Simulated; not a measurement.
The numbers below are computed, except where a source is named.
All-electron atom: Am88+ in [He] 2s2 2p3.

Level of theory: scalar-relativistic Kohn-Sham, LDA (Slater exchange, VWN5 correlation), spin-polarised, spherical densities, finite nucleus; open shells are filled with parallel spins first (spin-orbit coupling, left out, can overturn this in heavy ions); Fermi nuclear charge, rms radius 5.9048 fm (a radial shooting solver on a logarithmic mesh with Libxc functionals).

Energy parts (eV):
| part | energy |
|---|---|
| total | -444058.91 |
| kinetic | 578008.28 |
| electron-nucleus | -1035280.27 |
| Hartree | 16819.35 |
| exchange-correlation | -3606.27 |

Orbitals (lengths in bohr, moments of r in powers of bohr):
orbital	occ.	eigenvalue (eV)	<r^2>
1s up	1	-136332.7	0.0002382
1s down	1	-136251.4	0.0002380
2s up	1	-33670.92	0.003382
2s down	1	-33540.50	0.003392
2p up	3	-29546.27	0.003007
2p down	0	-29400.35	0.003020

The highest occupied level is 2p up at -29546 eV. Spin moment in Bohr magnetons: 3.

Run time: the calculation behind this took 0.06 s on one thread (processor not recorded).
